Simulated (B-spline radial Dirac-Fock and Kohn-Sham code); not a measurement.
# Binding energies of Md⁹³⁺

System: the Md⁹³⁺ ion in the configuration [He] 2s2 2p4; nuclear rms radius 5.8921 fm (A = 258).

Input of the calculation (task.json; shells as n, l, electrons):

```json
{"items": [{
  "Z": 101,
  "q": 93,
  "cfg": [[1, 0, 2], [2, 0, 2], [2, 1, 4]],
  "A": 258,
  "rrms": 5.8921,
  "do": ["binding"]
}]}
```

Run with: `python xray_run.py task.json out`

The computed values come from a radial atomic solver: multi-electron Dirac-Fock with separately optimised hole states, Breit and Lamb-shift corrections added in first order. Correlation and solid-state effects are left out. Energies are counted from the vacuum level.

All terms are in eV, carry their sign (relaxation lowers the binding energy) and add up to the binding energy; ⟨r⟩ is the mean radius of the orbital in the initial state.

```tsv
subshell	−ε (Koopmans)	relaxation	Gaunt	retardation	QED	binding energy	⟨r⟩ (bohr)
K	158422.0	-23.80	-634.22	42.37	-362.56	157443.8	0.012
L1	39191.3	-2.58	-79.60	5.78	-67.40	39047.5	0.048
L2,3	34251.1	-2.84	-93.42	18.49	-10.93	34162.4	0.049
```

For the deepest level, K (1s), the Breit terms make up -0.376 % of the binding energy, QED -0.230 % and orbital relaxation -0.015 %.

Going to the tabulated ground configuration of the next ion removes an electron from L2,3 (2p), computed at 34162.4 eV. NIST lists 32000 ± 400 eV as the ionisation energy of this species (theoretical), -2162.38 eV from the computed value. Where a p, d or f shell is open in either ion the computed value averages over both j values and all terms, while the table refers to the lowest levels; that difference holds spin-orbit splitting (largest in heavy or highly charged ions), term energies where several electrons share open shells, and correlation, and it can reach 10 % or more.
